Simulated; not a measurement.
Final energies of PdS in kcal/mol relative to the state "triplet", each level at its own relaxed geometry (unnamed code in def2-TZVP with def2 ECPs; open shells unrestricted; singlets unrestricted at PBE, unrestricted at r2SCAN, unrestricted at B3LYP (VWN5), unrestricted at PBE0). An optimiser finds the nearest stationary point, so a lower structure may exist.

A dagger marks a broken-symmetry M_S = 0 solution, which mixes the singlet with higher spin states; where it is the zero, the whole column rests on it.

The multiplicity alone is fixed; the levels may sit in different spatial states of the open shells. CCSD(T) was run as well and is left out as doubtful (T1 = 0.062).

The structure taken as zero, at PBE0/def2-TZVP with def2 ECPs:

```xyz
2

Pd     0.0047     0.0063    -1.0475
S     -0.0047    -0.0063     1.0475
```
Charge 0, spin multiplicity 3.

```csv
state,ends at PBE0 as,PBE,r2SCAN,B3LYP (VWN5),PBE0
triplet,bonds of the start (C∞v),0.0,0.0,0.0,0.0
singlet,bonds of the start (C∞v),5.1†,5.9†,5.4†,6.0†
quintet,bonds of the start (C∞v),50.2,48.7,51.2,51.2
```

Spin–orbit coupling is left out, which matters for heavy atoms.
singlet at PBE0: With <S²> = 1.01, this M_S = 0 solution mixes singlet and triplet and is not a pure singlet.
